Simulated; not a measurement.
A nudged elastic band was laid between two geometries of Cl₂F₂H₄HfSi (10 atoms, charge 0, multiplicity 1).

Level of theory: RKS PBE-D4/def2-SVP.

```
movable images  : 7
climbing image  : yes
spring          : 5.0 eV/Å²
optimiser       : quadratic models (default)
start path      : through a guess of the saddle point
force threshold : 0.05 eV/Å
iteration limit : 60
end points      : relaxed
```

First end point:

```xyz
10
Properties=species:S:1:pos:R:3
Hf -0.175 -0.192 0.165
Cl -0.470 -0.890 2.400
F 1.648 -0.124 -0.408
Cl -1.494 1.656 -0.505
F -0.875 -1.638 -0.853
Si 1.338 2.933 1.253
H 2.591 3.095 2.061
H 1.628 3.049 -0.212
H 0.278 3.901 1.683
H 0.821 1.538 1.555
```

Last end point:

```xyz
10
Properties=species:S:1:pos:R:3
Hf -0.086 0.353 -0.198
Cl 1.206 -0.459 2.248
F 1.283 -0.742 -0.967
Cl -0.971 1.579 -1.992
F -1.601 -0.442 0.660
Si 0.826 2.689 0.993
H 1.547 2.360 2.324
H 1.878 3.456 0.228
H -0.237 3.670 1.427
H 1.444 0.862 2.415
```

What changes between the two ends?

Bonds broken: Si6–H10. Bonds formed: Hf1–Si6, Cl2–H10.

What energy profile does the band end with?

The run converged. The highest image is number 6 of 0 to 8, 1.90 eV above the first end and 0.10 eV above the last; the last end lies 1.80 eV above the first. A vibrational analysis at the climbing image gives one clearly imaginary mode, 381i cm⁻¹: a first-order saddle point. The orbitals stay closed-shell, which can raise the energy where a bond breaks towards radicals; this wasn't checked here.

| image | path coordinate (Å) | energy (eV) | Si6–H10 (Å) | Hf1–Si6 (Å) | Cl2–H10 (Å) |
| --- | --- | --- | --- | --- | --- |
| 0 | 0.00 | 0.00 | 1.52 | 3.64 | 2.88 |
| 1 | 1.09 | 0.01 | 1.52 | 3.73 | 2.95 |
| 2 | 2.17 | 0.04 | 1.52 | 3.81 | 2.94 |
| 3 | 3.26 | 0.19 | 1.51 | 3.99 | 2.74 |
| 4 | 4.34 | 0.32 | 1.52 | 3.76 | 2.60 |
| 5 | 5.42 | 0.81 | 1.57 | 3.18 | 2.16 |
| 6 | 6.50 | 1.90 | 2.12 | 2.82 | 1.39 |
| 7 | 6.84 | 1.85 | 2.27 | 2.78 | 1.35 |
| 8 | 7.19 | 1.80 | 2.40 | 2.78 | 1.35 |

What is the geometry of the highest image?


```xyz
10
Properties=species:S:1:pos:R:3
Hf 0.016 0.321 -0.114
Cl 1.207 -0.575 2.222
F 1.360 -0.713 -0.999
Cl -0.801 1.718 -1.816
F -1.563 -0.513 0.570
Si 0.854 2.699 1.146
H 1.567 2.626 2.490
H 1.816 3.402 0.224
H -0.362 3.556 1.388
H 1.195 0.806 2.026
```

What are the harmonic wavenumbers there?

381i, 51, 87, 97, 130, 134, 154, 156, 173, 181, 267, 314, 373, 506, 567, 651, 654, 815, 882, 894, 1847, 2074, 2142, 2161 cm⁻¹.

Run time: 6.4 min on 4 threads of Intel(R) Xeon(R) Platinum 8259CL CPU @ 2.50GHz (Skylake/Cascade Lake) (shared host), peak memory 0.25 GiB.
